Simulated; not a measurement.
Someone meant to run HF/STO-3G on CH3Cl3Sn, charge +1, doublet, geometry from GFN2-xTB (such geometries of metal compounds can be far from the true shape) (a state made from the parent by changing its charge; the spin is typed, not shown lowest) (all electrons, no relativity).

The input:
Input:
```yaml
crystal:
  periodic: [false, false, false]
  atoms:
    - {symbol: C, position_ang: [-2.42894918, -0.34951557, 0.10512035]}
    - {symbol: Sn, position_ang: [-0.11256443, -0.01619755, 0.00487158]}
    - {symbol: Cl, position_ang: [0.69693254, -1.41027332, -1.66927410]}
    - {symbol: Cl, position_ang: [0.22416278, 2.22841157, -0.49496942]}
    - {symbol: Cl, position_ang: [0.74012552, -0.57909556, 2.09234901]}
    - {symbol: H, position_ang: [-2.52298231, -1.39404234, 0.38209361]}
    - {symbol: H, position_ang: [-2.75334588, 0.35236142, 0.86586213]}
    - {symbol: H, position_ang: [-2.76250924, -0.11507398, -0.90004999]}
basis:
  gaussian:
    orbitals: STO-3G
hamiltonian:
  xc: hf
total_charge: 1
magnetization: {spin_polarized: true, initial_magnetization: 1}
kpoints:
  mp_grid: {grid: [1, 1, 1]}
```

The log (banner, timings and long lists left out):

```
Error: invalid value for `basis.gaussian`: such a run doesn't read kpoints; remove what it names
```

**Question.** Why isn't this the intended calculation, and what should change?

**Answer.** A plane-wave key was typed in a Gaussian-basis run. The program stops before any SCF cycle: `Error: invalid value for 'basis.gaussian': such a run doesn't read kpoints; remove what it names`. Mend: drop it.
```diff
 magnetization: {spin_polarized: true, initial_magnetization: 1}
-kpoints:
-  mp_grid: {grid: [1, 1, 1]}
```
The mended run converges to -7366.10414 Eh.
